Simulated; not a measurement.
Lv-, 117 electrons, occupied as [Rn] 5f14 6d10 7s2 7p5.

Calculated with a radial shooting solver on a logarithmic mesh with Libxc functionals: scalar-relativistic Kohn-Sham, LDA (Slater exchange, VWN5 correlation), spin-polarised, spherical densities, point nucleus; open shells are filled with parallel spins first (spin-orbit coupling, left out, can overturn this in heavy ions); hard spherical wall at 7 bohr.

Energy parts (eV):
part                       energy
total                 -1411756.60
kinetic                1994721.39
electron-nucleus      -3881239.85
Hartree                 494081.53
exchange-correlation    -19319.67

Orbitals (lengths in bohr, moments of r in powers of bohr):
| orbital | occ. | eigenvalue (eV) | <r> |
|---|---|---|---|
| 1s up | 1 | -214468.6 | 0.009005 |
| 1s down | 1 | -214468.6 | 0.009005 |
| 2s up | 1 | -44524.76 | 0.03801 |
| 2s down | 1 | -44524.76 | 0.03801 |
| 2p up | 3 | -32087.36 | 0.03968 |
| 2p down | 3 | -32087.36 | 0.03968 |
| 3s up | 1 | -12026.52 | 0.1001 |
| 3s down | 1 | -12026.51 | 0.1001 |
| 3p up | 3 | -8736.270 | 0.1119 |
| 3p down | 3 | -8736.265 | 0.1119 |
| 3d up | 5 | -6973.689 | 0.1037 |
| 3d down | 5 | -6973.685 | 0.1037 |
| 4s up | 1 | -3499.812 | 0.2136 |
| 4s down | 1 | -3499.806 | 0.2136 |
| 4p up | 3 | -2441.298 | 0.2449 |
| 4p down | 3 | -2441.291 | 0.2449 |
| 4d up | 5 | -1772.384 | 0.2532 |
| 4d down | 5 | -1772.377 | 0.2532 |
| 4f up | 7 | -1169.936 | 0.2394 |
| 4f down | 7 | -1169.929 | 0.2394 |
| 5s up | 1 | -943.8158 | 0.4186 |
| 5s down | 1 | -943.8048 | 0.4186 |
| 5p up | 3 | -588.2996 | 0.4929 |
| 5p down | 3 | -588.2881 | 0.4929 |
| 5d up | 5 | -340.9310 | 0.5533 |
| 5d down | 5 | -340.9168 | 0.5533 |
| 5f up | 7 | -117.2709 | 0.6405 |
| 5f down | 7 | -117.2526 | 0.6404 |
| 6s up | 1 | -186.5346 | 0.8346 |
| 6s down | 1 | -186.5066 | 0.8346 |
| 6p up | 3 | -86.1277 | 1.050 |
| 6p down | 3 | -86.0945 | 1.050 |
| 6d up | 5 | -18.2009 | 1.413 |
| 6d down | 5 | -18.0952 | 1.409 |
| 6f up | 0 | 13.3645 | 4.286 |
| 6f down | 0 | 13.6568 | 4.312 |
| 7s up | 1 | -14.2920 | 1.961 |
| 7s down | 1 | -14.0133 | 1.954 |
| 7p up | 3 | 1.7055 | 3.088 |
| 7p down | 2 | 2.1080 | 3.098 |
| 7d up | 0 | 9.4579 | 4.255 |
| 7d down | 0 | 9.7542 | 4.277 |

The highest occupied level is 7p down at 2.108 eV. Spin moment in Bohr magnetons: 1. The pressure on the wall is 2.29 GPa. Summed over all electrons, <r^2> = 108.5 bohr^2, which gives a Langevin (diamagnetic) susceptibility term of -85.9 x 10^-6 cm^3/mol.

Time and hardware: the calculation behind this took 0.54 s of wall time on one thread (processor not recorded).
